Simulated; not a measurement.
Values are calculated unless marked as measured or tabulated.
Correlation energies from several functionals, in hartree. Species: Tl+ [Hg]; Be [He] 2s2; Fr4+ [Hg] 6p3. Code: a radial shooting solver on a logarithmic mesh with Libxc functionals. Model: non-relativistic Kohn-Sham, PBE, spin-polarised, spherical densities, point nucleus. Every spin shell is full or empty, so the densities are truly spherical. Functionals are evaluated on that one density, not self-consistently.

functional,Tl+,Be,Fr4+
PW92,-8.3944,-0.22437,-8.8839
PZ,-8.4015,-0.22410,-8.8909
Wigner,-4.3375,-0.18369,-4.4537
Chachiyo,-8.3031,-0.21918,-8.7901
PBE,-4.9440,-0.085423,-5.2247
PBEsol,-5.5322,-0.10441,-5.8445
P86,-5.5541,-0.093238,-5.8721
AM05,-7.9121,-0.19651,-8.3879
OP (B88),-4.2870,-0.099795,-4.4850
revTPSS,-4.9840,-0.092460,-5.2604
r2SCAN,-4.9950,-0.083600,-5.2707
B95,-6.1368,-0.092817,-6.5364
Tao-Mo,-4.8349,-0.064375,-5.1125

Run times: 3 timed runs behind this took 0.08 to 0.26 s of wall time each, on one thread (processor not recorded).
